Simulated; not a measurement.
Sg I, configuration [Rn] 5f14 6d4 7s2. Calculated with a radial shooting solver on a logarithmic mesh with Libxc functionals: scalar-relativistic Kohn-Sham, PBE, spin-polarised, spherical densities, finite nucleus; open shells are filled with parallel spins first (spin-orbit coupling, left out, can overturn this in heavy ions); Fermi nuclear charge, rms radius 5.97 fm (estimated from 0.836 A^(1/3) + 0.57 fm); hard spherical wall at 1.5 bohr.

Normalised radial functions P(r) = r R(r), r in bohr:

```
   r/bohr * 5f down, o 6d down, + 7s down (the largest magnitude, 1.27, reaches the edge; | marks zero, & curves that meet)
 0.001314                             &   +
 0.001698                             &    +
 0.002193                             &    +
 0.002833                             &     +
 0.003659                             &     +
 0.004727                             &    +
 0.006106                             &    +
 0.007887                             &  +
  0.01019                             &+
  0.01316                            +*o
    0.017                         +   *o
  0.02196                      +      * o
  0.02837                     +       *   o
  0.03664                       +     |*    o
  0.04733                            +|*      o
  0.06114                             |  *  +   o
  0.07898                             |    *    o+
    0.102                             |      o*+
   0.1318                           +o|          *
   0.1702                +  o         |             *
   0.2199              o +            |            *
   0.2841                     o       |  +   *
   0.3669                         *   |       o          +
    0.474             *               |           +       o
   0.6123    *         +              |                o
   0.7909  *  +                  o    |
    1.022  o    *                     |        +
     1.32         o          *        |                        +
```

5f down: eigenvalue 127.43 eV, 1 radial node at r = 0.337 bohr, <r> = 0.785 bohr, 90 % of the charge inside 1.12 bohr. 6d down (empty): eigenvalue 250.44 eV, 3 radial nodes at r = 0.127, 0.327, 0.753 bohr, <r> = 0.933 bohr, 90 % of the charge inside 1.28 bohr. 7s down: eigenvalue 438.55 eV, 6 radial nodes at r = 0.0116, 0.0495, 0.128, 0.273, 0.535, 0.967 bohr, <r> = 0.915 bohr, 90 % of the charge inside 1.32 bohr.

Time and hardware: the run behind this took 0.32 s of wall time on one thread of Arm Neoverse V2. The host was shared with other jobs, which can slow a run.
